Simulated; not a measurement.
Trial structure: [Al(Me)(OiPr)]+ (intended: SMILES [CH3][Al+][O]C(C)C), flat 2D drawing taken as the geometry.

```xyz
16

Al    -1.4636    -0.3017     0.0000
C     -2.8929     0.4412     0.0000
H     -3.8660     0.9469     0.0000
H     -3.3987    -0.5320     0.0000
H     -2.3872     1.4143     0.0000
O     -0.1057     0.5647     0.0000
C      1.3236    -0.1781     0.0000
C      2.0665     1.2512     0.0000
C      0.5808    -1.6074     0.0000
H      2.2938    -0.6824     0.0000
H      2.5686     2.2174     0.0000
H      3.0311     0.7498     0.0000
H      1.1005     1.7532     0.0000
H      0.0788    -2.5733     0.0000
H      1.5465    -2.1094     0.0000
H     -0.4760    -1.3545     0.0000
```
Charge +1, spin multiplicity 1.

Problem. Where does a relaxation with PBE0/def2-TZVP, restricted take it?

Solution. After 66 energy evaluations the energy has fallen by 501.7 kcal/mol and it rearranges. Against the intended bonding: No longer counted as bonds: C7–C9 (1.61 → 3.48 Å). Newly counted as bonds: Al1–C9 (2.43 → 1.92 Å). The end point (Cs): minimum.

Final geometry:
```xyz
16

Al    -1.0970    -0.5638    -0.0014
C     -2.7781     0.3501     0.0331
H     -2.8679     0.9710     0.9300
H     -3.6181    -0.3475     0.0198
H     -2.8789     1.0184    -0.8278
O      0.2762     0.7256     0.0137
C      1.5099     0.6368    -0.0014
C      2.3840     1.8007     0.0158
C     -0.3231    -2.3254    -0.0453
H      1.9669    -0.3634    -0.0292
H      3.0421     1.7495    -0.8623
H      3.0635     1.7085     0.8740
H      1.8359     2.7394     0.0444
H      0.2912    -2.4902    -0.9364
H      0.3052    -2.5276     0.8281
H     -1.1118    -3.0822    -0.0551
```

The intended structure (SMILES [CH3][Al+][O]C(C)C) lies 5.44 kcal/mol higher at this level. The run left the plane of its flat start without a push: numerical noise or an electronic solution of lower symmetry broke it. Bonds are judged by distance (1.2 times the sum of covalent radii, 1.32 for bridging hydrogen, 1.5 where pieces are held stiffly; atoms across a flat four-ring of two O, N, S or halogen bridges, and doubly bridged s-block atoms, are not joined).
